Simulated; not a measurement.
`CC[SiH2]SC` and `BC[SiH2]CC` differ in one atom or group.

PBE0-D4/def2-TZVP geometries, multiplicity 1. Each molecule was computed in one conformer, which needn't be the lowest.

```csv
property,`CC[SiH2]SC`
HOMO energy (ωB97M-V/def2-TZVPP) / eV,-8.97
LUMO energy (PBE0/def2-TZVPP) / eV,0.48
HOMO–LUMO gap (ωB97M-V/def2-TZVPP) / eV,11.10
HOMO–LUMO gap (B3LYP/def2-TZVPP) / eV,6.76
size of the dipole moment (ωB97M-V/def2-TZVPP) / D,1.87
LUMO energy (ωB97M-V/def2-TZVPP) / eV,2.14
```

(1) What does the change do to each property? (An estimate is asked.)

Results:

(1) The program gave:
```tsv
property	`BC[SiH2]CC`	shift
HOMO energy (ωB97M-V/def2-TZVPP) / eV	-10.68	-1.71
LUMO energy (PBE0/def2-TZVPP) / eV	-1.23	-1.71
HOMO–LUMO gap (ωB97M-V/def2-TZVPP) / eV	11.32	0.22
HOMO–LUMO gap (B3LYP/def2-TZVPP) / eV	6.80	0.04
size of the dipole moment (ωB97M-V/def2-TZVPP) / D	0.92	-0.95
LUMO energy (ωB97M-V/def2-TZVPP) / eV	0.64	-1.50
```

Dipoles are sizes alone; their direction can turn.

B3LYP here is the variant with VWN-RPA as its local correlation; programs differ in this.

Positive LUMOs are unbound, so they and the gaps depend on the basis.

Wall times of runs on species here: PBE0-D4/def2-TZVP relaxation (2 runs), 16 to 67 s each. They ran on 2 to 4 threads of AMD EPYC 7R13 or Arm Neoverse V1, plus one NVIDIA H100 GPU for one of the runs. Shared hosts and GPUs; development build.
